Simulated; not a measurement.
Species: CH₂Cl, charge 0, doublet. CH2Cl (SMILES [CH2]Cl, doublet).
wB97X-D3(BJ)/def2-SVP geometry:
```
C
H 1 1.0904
H 1 1.0904 2 123.88
Cl 1 1.6970 2 118.06 3 180.00
```
Charge 0, spin multiplicity 2.

Hartree-Fock and MP2 correlation energies in hartree. UHF or UKS for unpaired electrons; spin-orbit terms are left out. Cores are frozen in correlated methods. No relativity.

| basis | X | E(HF) | E(corr, MP2) |
|---|---|---|---|
| cc-pV(T+d)Z | 3 | -498.51602 | -0.33733 |
| cc-pV(Q+d)Z | 4 | -498.52240 | -0.36643 |
| cc-pV(5+d)Z | 5 | -498.52372 | withheld |

Question: Fit E(corr) = E∞ + A/X³ to X = 3 and 4, predict X = 5, and compare with the run.

Answer: A = (-0.33733 - (-0.36643))/(1/27 - 1/64) = 1.3590; E∞ = -0.36643 - A/64 = -0.38767; at X = 5, E∞ + A/125 = -0.37679. The run gave -0.37838, 1.59 mEh below the prediction. The same form on X = 4 and 5 gives E∞ = -0.39092, 3.25 mEh below the first estimate.
